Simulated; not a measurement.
The numbers below are computed, except where a source is named.
Pb2+, 80 electrons, occupied as [Hg] (the NIST ground configuration).

Code: a radial shooting solver on a logarithmic mesh with Libxc functionals. Model: Dirac Kohn-Sham, Wu-Cohen GGA, spin-unpolarised, spherical densities, point nucleus.

Energy parts (eV):
| part | energy |
|---|---|
| total | -569438.56 |
| kinetic | 663091.77 |
| electron-nucleus | -1440285.90 |
| Hartree | 218325.82 |
| exchange-correlation | -10570.25 |

Orbitals (lengths in bohr, moments of r in powers of bohr; <r^-3> diverges for s and p1/2; r(90%) holds 90 % of the orbital's charge):
orbital	occ.	eigenvalue (eV)	<1/r>	r(90%)	<r>	<r^-3>
1s1/2	2	-87991.33	101.4	0.0294	0.01605	-
2s1/2	2	-15737.86	25.08	0.105	0.06689	-
2p1/2	2	-15113.95	25.01	0.0918	0.05487	-
2p3/2	4	-12923.82	19.97	0.104	0.06380	23390
3s1/2	2	-3790.046	9.192	0.256	0.1739	-
3p1/2	2	-3508.616	9.100	0.248	0.1644	-
3p3/2	4	-3019.979	7.780	0.270	0.1807	5523
3d3/2	4	-2557.513	7.680	0.244	0.1570	969.3
3d5/2	6	-2453.555	7.386	0.251	0.1619	791.2
4s1/2	2	-870.8821	3.904	0.551	0.3841	-
4p1/2	2	-749.1134	3.793	0.560	0.3853	-
4p3/2	4	-629.4541	3.336	0.608	0.4199	1358
4d3/2	4	-431.1791	3.139	0.633	0.4246	216.3
4d5/2	6	-408.8556	3.036	0.649	0.4357	172.4
5s1/2	2	-160.6239	1.621	1.22	0.8539	-
4f5/2	6	-152.1777	2.696	0.716	0.4508	37.88
4f7/2	8	-147.1461	2.656	0.726	0.4571	35.89
5p1/2	2	-119.0610	1.498	1.32	0.9125	-
5p3/2	4	-96.6446	1.329	1.45	1.004	250.3
5d3/2	4	-39.4363	1.038	1.92	1.268	26.08
5d5/2	6	-36.8205	0.9982	1.99	1.313	20.17
6s1/2	2	-27.5391	0.5921	3.13	2.167	-

The highest occupied level is 6s1/2 at -27.539 eV. The density falls to 0.001 e/bohr^3 at r = 3.67 bohr. For comparison, the ionisation energy in NIST's Atomic Spectra Database is 31.937 eV (measured). In exact Kohn-Sham theory the highest level is minus the ionisation energy, but local and semilocal functionals leave it too shallow, through self-interaction and a potential that decays too fast; potentials with the right tail come closer.

The run behind this took 0.2 s on one thread (processor not recorded).
